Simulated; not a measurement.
Two isomers of C3H6SSi: A = `C[SiH]1C=CS1`, B = `S[SiH2]C1=CC1`.

Computed with an electronic-structure code on PBE0-D4/def2-TZVP structures; ΔE is electronic, products minus reactants. CBS: MP2 limit from def2 TZ/QZ plus the TZ coupled-cluster correction, frozen cores. Functionals use def2-TZVPP. One conformer a species, not always the lowest.

Task: Which is lower in electronic energy at CCSD(T)/CBS, and by how much? (An estimate is asked.)

Result: The calculation gave: A, by 167.4 kJ/mol.

Task: Give E(B) − E(A) in kJ/mol with CCSD/def2-TZVPP, ωB97M-V, B2PLYP, CCSD(T)/def2-TZVPP, HF/def2-TZVPP, MP2/def2-TZVPP, r2SCAN-D4. (Estimate.)

Result: the program gave: CCSD/def2-TZVPP 161.1, ωB97M-V 166.3, B2PLYP 162.6, CCSD(T)/def2-TZVPP 164.8, HF/def2-TZVPP 150.3, MP2/def2-TZVPP 167.3, r2SCAN-D4 168.3. None reverses the order clearly.

Largest T1 diagnostic: 0.013.

In def2-TZVPP, CCSD(T) changes the Hartree–Fock value by +14.5 kJ/mol (the triples alone add +3.6 kJ/mol) and MP2 changes it by +17.0 kJ/mol. The D4 term adds +4.6 kJ/mol with B3LYP and +2.1 kJ/mol with PBE0; it sums over pairs of atoms, weighted by their polarisabilities, and B3LYP, whose exchange is more repulsive, gets the larger term.

B3LYP here is the variant with VWN-RPA as its local correlation; programs differ in this.

Wall times of runs on species here (11 atoms): PBE0-D4/def2-TZVPP single point (2 runs), 1.1 to 3 s each; wB97M-V/def2-TZVPP single point (2 runs), 3.7 to 11 s each; PBE0-D4/def2-TZVP relaxation (2 runs), 14 to 24 s each; PBE0-D4/def2-TZVP vibrational analysis, 2.6 min. They ran on 4 threads of AMD EPYC 9R45 or Arm Neoverse V2. The hosts were shared with other jobs. The program was a development build.
